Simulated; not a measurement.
A set of 12 reactions (ligand exchange), with CCSD(T)/CBS values in kJ/mol:

```
                                                                                            reaction      ΔE
                     `N=C=C[SiH2][GeH3]` + `C[CH](O)[GaH2]` → `C[CH]([GaH2])O[SiH2][GeH3]` + `C=C=N`   -62.6
                                       `F[SiH2]/N=[CH]/[GaH2]` + H₂Se → `[GaH2][SeH]` + `C=N[SiH2]F`  -129.3
                        `[SiH3][O][Ga]([Cl])[Cl]` + `OB(S)S` → `[SiH3]OB(S)S` + `[OH][Ga]([Cl])[Cl]`     8.0
                             `N=C=C[SiH2][GeH3]` + `OC(F)(F)F` → `FC(F)(F)[O][GeH3]` + `N=C=C[SiH3]`   -14.9
 `O[Si]([SiH3])(Cl)Cl` + `[OH][In]([Cl])[O][SiH3]` → `[SiH3][O][In]([Cl])[O][SiH3]` + `O[SiH](Cl)Cl`  -102.3
                                           `N[BH][SnH]([F])[Cl]` + HCl → `[F][SnH]([Cl])[Cl]` + `BN`   -61.1
                          `O[SiH](O)[AlH2]` + `[OH][GeH2][OH]` → `[OH][GeH2][O][SiH](O)O` + `[AlH3]`  -171.9
                                                  `B[SiH](F)[SiH2]N` + H₂S → `N[SiH2]S` + `B[SiH2]F`   -73.5
   `[SiH3][SiH]1[O][AlH]1` + `C[O][GeH]([OH])[Cl]` → `C[O][GeH]([Cl])[O][SiH3]` + `[O]1[AlH][SiH2]1`   -97.0
                           `[OH][GeH2][C]#C[SiH3]` + `O[SiH3]` → `[OH][GeH2][O][SiH3]` + `C#C[SiH3]`   -37.2
                                           `C[SiH2][GeH2][F]` + `BCS` → `BC[S][GeH2][F]` + `C[SiH3]`   -45.7
`[CH3][GeH]([CH3])[SiH3]` + `O[Si](F)(Cl)O[SiH3]` → `F[Si](Cl)(O[SiH3])O[SiH3]` + `[CH3][GeH2][CH3]`   -91.7
```

Calculated with an electronic-structure code (gas phase, PBE0-D4/def2-TZVP geometries, no zero-point term in ΔE). CCSD(T)/CBS is the MP2 limit (def2-TZVPP, def2-QZVPP) plus CCSD(T) − MP2 in def2-TZVPP, frozen cores. This one scheme is used for every species. Functionals use def2-TZVPP. B3LYP here is the variant with VWN-RPA as its local correlation; programs differ in this. def2 core potentials past Kr. For Ga, Ge, In, Se, Sn outer-core shells are correlated without core-valence functions, which leaves a few kJ/mol of doubt a bond. Scalar relativity is left out up to krypton. One conformer a species, not always the lowest. Close contacts that the SMILES don't draw, and that count in the energies: Ga···O 2.32 Å in `C[CH](O)[GaH2]`; O···Ga 2.40 Å in `C[CH]([GaH2])O[SiH2][GeH3]`; Ga···N 2.25 Å in `F[SiH2]/N=[CH]/[GaH2]`.

Q: Give the mean, mean absolute and largest difference (level minus CCSD(T)/CBS, kJ/mol) for: r2SCAN-D4, PBE0-D4, B3LYP-D4, B2PLYP, PBE0, B3LYP, HF/def2-TZVPP, MP2/def2-TZVPP, SCS-MP2/def2-TZVPP, CCSD/def2-TZVPP, CCSD(T)/def2-TZVPP, HF/def2-QZVPP, SCS-MP2/def2-QZVPP, HF/CBS(def2). (An estimate is asked.)

A: Computed: 
```json
{"level": "r2SCAN-D4", "mean": "3.5", "mean absolute": "4.3", "largest": "10.1"}
{"level": "PBE0-D4", "mean": "9.3", "mean absolute": "10.1", "largest": "19.8"}
{"level": "B3LYP-D4", "mean": "-0.3", "mean absolute": "3.1", "largest": "6.6"}
{"level": "B2PLYP", "mean": "-2.2", "mean absolute": "2.7", "largest": "-6.9"}
{"level": "PBE0", "mean": "9.8", "mean absolute": "11.1", "largest": "22.1"}
{"level": "B3LYP", "mean": "0.7", "mean absolute": "4.0", "largest": "10.3"}
{"level": "HF/def2-TZVPP", "mean": "-18.5", "mean absolute": "19.7", "largest": "-33.0"}
{"level": "MP2/def2-TZVPP", "mean": "-3.4", "mean absolute": "4.8", "largest": "-9.2"}
{"level": "SCS-MP2/def2-TZVPP", "mean": "-6.2", "mean absolute": "6.6", "largest": "-13.9"}
{"level": "CCSD/def2-TZVPP", "mean": "-2.0", "mean absolute": "3.0", "largest": "-7.0"}
{"level": "CCSD(T)/def2-TZVPP", "mean": "0.2", "mean absolute": "1.8", "largest": "3.9"}
{"level": "HF/def2-QZVPP", "mean": "-19.9", "mean absolute": "21.1", "largest": "-35.8"}
{"level": "SCS-MP2/def2-QZVPP", "mean": "-6.9", "mean absolute": "7.0", "largest": "-13.5"}
{"level": "HF/CBS(def2)", "mean": "-20.1", "mean absolute": "21.3", "largest": "-36.2"}
```

The largest T1 diagnostic in the set is 0.016, for `[SiH3][SiH]1[O][AlH]1` (customary mark 0.02).

CCSD(T)/CBS is a level of theory with its own doubt, and the functionals carry their triple-zeta basis error, so these figures describe this set and don't rank the functionals.

Wall-clock times of runs on species here (2 to 17 atoms): PBE0-D4/def2-TZVPP single point (47 runs), 0.2 to 18 s each on 2 to 4 threads, plus one NVIDIA H100 GPU for 6 of the runs; B3LYP-D4/def2-TZVPP single point (47 runs), 0.25 to 25 s each on 2 to 4 threads, plus one NVIDIA H100 GPU for 6 of the runs; CCSD(T)/def2-QZVPP single point (9 runs), 0.95 s to 1.9 min each on 2 to 4 threads, plus one NVIDIA H100 GPU for 3 of the runs; MP2/def2-QZVPP single point (37 runs), 2.7 to 35 s each on 2 to 4 threads, plus one NVIDIA H100 GPU for 9 of the runs; PBE0-D4/def2-TZVP relaxation (47 runs), 0.6 s to 4.3 min each on 2 to 4 threads, plus one NVIDIA H100 GPU for 9 of the runs; PBE0-D4/def2-TZVP vibrational analysis (31 runs), 1.5 s to 4.5 min each on 2 to 4 threads, plus one NVIDIA H100 GPU for one of the runs. They ran on various AMD EPYC, Arm Neoverse and Intel Xeon processors (where recorded). Some hosts and some GPUs were shared, and the program was a development build.
